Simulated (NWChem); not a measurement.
|  | SMILES | formula | geometry optimised at |
|---|---|---|---|
| A | C[O][GaH][CH3] | C2H7GaO | PBE0/def2-SVP |
| B | O[SiH](O)C | CH6O2Si | PBE0/def2-SVP |
| C | [NH]([GeH2][Cl])C | CH6ClGeN | PBE0/def2-SVP |
| D | [F][Ga]([SH])[SH] | GaH2S2F | PBE0/def2-SVP |

### Question
Rank by lowest singlet excitation energy, lowest first, as NWChem gives it at B3LYP/6-31G*, TDA. Flexible species stand in one conformer each, which need not be the lowest.

### Answer
D (4.93 eV), A (5.27 eV), C (6.28 eV), B (8.00 eV)
